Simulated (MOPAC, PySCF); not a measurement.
C₃H₄Cl₂, SMILES `CC=C(Cl)Cl`, neutral singlet in the gas phase. 

Cartesian coordinates (Å):
SMILES: CC=C(Cl)Cl
```xyz
9

C     -1.1853     0.2582     0.0962
C      0.0695    -0.5169    -0.1261
C      1.3091    -0.0512    -0.0500
Cl     1.7064     1.5930     0.3340
Cl     2.6951    -1.0575    -0.3319
H     -1.8146     0.2267    -0.7973
H     -0.9851     1.2987     0.3409
H     -1.7660    -0.1842     0.9102
H     -0.0290    -1.5668    -0.3760
```
Charge 0, multiplicity 1.

All levels are single points at this geometry (B3LYP-D3(BJ)/def2-TZVP); Pople sets use spherical d functions. Orbital energies aren't observables, and empty levels follow the basis.

PM3 in MOPAC gives gap (eV) = 9.98.

**Question.** Estimate the gap (eV) from each of these levels: M06-2X/def2-TZVP in PySCF; M06-2X/6-31G* in PySCF; SVWN5/6-31G* in PySCF; AM1 in MOPAC; PM7 in MOPAC.

**Answer.** 
```csv
level,gap (eV)
M06-2X/def2-TZVP in PySCF,9.06
M06-2X/6-31G* in PySCF,9.31
SVWN5/6-31G* in PySCF,4.95
AM1 in MOPAC,10.36
PM7 in MOPAC,10.11
```
